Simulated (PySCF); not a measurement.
Stepwise substitution at one centre (In OCH3-N(CH3)2). Isolated molecules, 0 K electronic values unless said otherwise. One relaxed conformer stands for each flexible species; it need not be the lowest. Strings in code marks are SMILES.

These are B3LYP-D3(BJ)/def2-TZVP // PBE0-D4/def2-SVP run with PySCF values and carry that method's errors. All candidates: neutral, multiplicity 1. B3LYP has the VWN-RPA correlation part, as in Gaussian. Delta-SCF ions had no search for a lower state. Excitations are Tamm–Dancoff values on a coarser integration grid. The basis has no diffuse functions, so Rydberg states are missing or too high.

```json
{
 "S1 excitation (TDA)": "3.19 eV",
 "vertical ionisation energy (Delta-SCF)": "7.93 eV",
 "HOMO–LUMO gap": "4.22 eV"
}
```

Problem. Name which member has these values.
(A) `C[N](C)[In]([N](C)C)[N](C)C`
(B) `C[O][In]([N](C)C)[N](C)C`
(C) `C[O][In]([O]C)[O]C`
(D) `C[O][In]([O]C)[N](C)C`

Solution. D, `C[O][In]([O]C)[N](C)C`. The others give `C[O][In]([O]C)[O]C`: 3.90 eV, 9.29 eV, 5.09 eV; `C[N](C)[In]([N](C)C)[N](C)C`: 3.46 eV, 7.05 eV, 4.47 eV; `C[O][In]([N](C)C)[N](C)C`: 3.22 eV, 7.29 eV, 4.25 eV
